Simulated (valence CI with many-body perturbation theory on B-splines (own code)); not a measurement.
# Cn107+: key properties

Calculated by configuration interaction combined with many-body perturbation theory (CI+MBPT): three valence electrons over a frozen Dirac-Fock core [He], a basis of 9 s, 9 p, 8 d, 6 f, 3 g, 1 h functions for each j, with the one-electron correlation potential Σ1, the two-electron term Σ2, the three-electron term Σ3, Breit, model QED; selected CI, second order for the rest, scaled by the run's own slope (own B-spline code, finite nucleus).

The last digits are not significant, and no measured levels were compared; by estimate large intervals hold to a few tenths of a per cent, small ones and those within an open d or f shell to about a per cent. The start configuration was taken from a lighter ion of the sequence.

Levels are named by their leading jj configuration (3d3/2^4 stands for four electrons in 3d with j = 3/2), which in mixed levels can hold well under half, so a name can repeat and another be missing.

Rates and lifetimes use the calculated energies. Strong lines usually hold to 10 to 20 %, long lifetimes can be off by a factor of two.

(1) What is the ground level?

(2) Where does the other parity begin?

(3) How well does LS coupling describe the low levels?

(4) Among levels below 36326 eV, which E1 lines absorb most strongly from the ground level?

(5) Name the longest-lived excited levels whose lifetime is computed, and their main decay.

(6) What is the ionisation energy?

(7) What are the static dipole polarisabilities of the lowest levels?

Results:

(1) (2s^2 2p1/2) J=1/2, composition 100 % 2s²2p ²P°, g = 0.523.

(2) At (2s 2p1/2^2) J=1/2, 504 eV.

(3) Among the lowest 20 levels the leading LS term, summed over configurations, holds 77 % on average. For single configurations the figures are 76 % in LS and 99 % in jj coupling. Terms mix most in the J = 1/2 level at 504 eV, where the leading one holds 46 %.

(4) to (2s 2p1/2 2p3/2) J=3/2 at 0.1038 nm, f = 0.399; to (2s^2 3d3/2) J=3/2 at 0.03578 nm, f = 0.380; to (2s 2p1/2 2p3/2) J=1/2 at 0.1037 nm, f = 0.205.

(5) (2s 2p1/2^2) J=1/2 at 504 eV lives 21.7 ps, mostly by E1 to (2s^2 2p1/2) J=1/2; (2s 2p1/2 2p3/2) J=5/2 at 11792 eV lives 2.91 ps, mostly by E2 to (2s 2p1/2^2) J=1/2.

(6) 53328 eV.

(7) (2s^2 2p1/2) J=1/2 1.61e-05 bohr³, of which the core gives 2.24e-08.

Cost: the run behind this needed 11 s of wall time on one thread of Arm Neoverse V1. The host was shared, so the time is rough.
